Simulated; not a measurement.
C₂H₃AuO₂⁺, that is Au(CO)(OMe) with one electron fewer. The state is a doublet with charge 1. Geometry r2SCAN-D4/def2-SVP; atoms count from 1.

```
atom    x (Å)    y (Å)    z (Å)
 Au1  -0.1364  -1.3252  -0.1905
  C2   0.2245  -3.0132  -0.9982
  O3   0.4445  -4.0064  -1.4843
  O4  -0.5696   0.4433   0.7017
  C5  -0.0547   1.6876   0.4852
  H6   0.2945   2.0748   1.4755
  H7  -0.9197   2.3742   0.3046
  H8   0.7168   1.7649  -0.2940
```

In the def2 sets Au takes a core potential; there is no spin–orbit coupling. No other spin state of charge 1 was run.

Question: Estimate the Mulliken populations from the PBE0/def2-TZVP orbitals of the program.

Answer: 
| atom | charge (e) | spin (α − β) | d electrons |
| --- | --- | --- | --- |
| Au1 | 0.51 | 0.03 | 9.40 |
| C2 | 0.14 | 0.00 | – |
| O3 | 0.08 | 0.01 | – |
| O4 | -0.19 | 0.76 | – |
| C5 | -0.19 | 0.00 | – |
| H6 | 0.24 | 0.10 | – |
| H7 | 0.24 | 0.10 | – |
| H8 | 0.18 | 0.00 | – |
Mulliken values and Mayer orders depend strongly on the basis.

Question: Where does the spin sit?

Answer: Summed by element: Au 0.03, C 0.00, O 0.78, H 0.19, of 1 unpaired in all. Largest on single atoms: O4 0.76, H6 0.10, H7 0.10.

Question: And the Mayer bond orders between bonded heavy atoms (over 0.3)?

Answer: Au1–C2 1.11 (1.91 Å); Au1–O4 0.52 (2.03 Å); C2–O3 2.51 (1.13 Å); O4–C5 1.09 (1.36 Å).
